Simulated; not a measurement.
Program: an electronic-structure code. Geometries: PBE0-D4/def2-TZVP. ΔE: electronic, gas phase. CCSD(T)/CBS is the MP2 limit (def2-TZVPP, def2-QZVPP) plus CCSD(T) − MP2 in def2-TZVPP, frozen cores. Functionals use def2-TZVPP. B3LYP here is the variant with VWN-RPA as its local correlation; programs differ in this. One conformer a species, not always the lowest.

`BCB(C)C` + `C[Si](O)(O)O` → `BO[Si](C)(O)O` + `CB(C)C`  (ligand exchange at a B–C bond)

```tsv
level	ΔE (kJ/mol)	difference from CCSD(T)/CBS
PBE-D4	-110.7	5.3
r2SCAN-D4	-115.3	0.7
PBE0-D4	-112.3	3.7
B3LYP-D4	-122.4	-6.4
ωB97X-V	-117.2	-1.2
ωB97M-V	-116.9	-0.9
B2PLYP	-121.9	-5.9
r2SCAN	-115.4	0.6
HF/def2-TZVPP	-132.3	-16.3
MP2/def2-TZVPP	-115.9	0.1
CCSD/def2-TZVPP	-119.1	-3.1
HF/def2-QZVPP	-133.1	-17.1
MP2/def2-QZVPP	-115.2	0.8
SCS-MP2/def2-QZVPP	-119.4	-3.4
MP2/CBS(def2)	-114.2	1.8
CCSD/CBS(def2)	-117.4	-1.4
CCSD(T)/CBS	-116.0	0
```

Largest T1 diagnostic among the species: 0.012.

In def2-TZVPP, CCSD(T) changes the Hartree–Fock value by +14.6 kJ/mol (the triples alone add +1.4 kJ/mol) and MP2 changes it by +16.4 kJ/mol.

CCSD(T)/CBS has its own doubt, a few kJ/mol and more with outer-core shells, so smaller differences from it don't rank the levels.

Wall times of runs on species here: PBE0-D4/def2-TZVP vibrational analysis (2 runs), 68 to 69 s each. They ran on 4 threads of Intel Xeon 6975P-C (where recorded). Some shared hosts; development build.
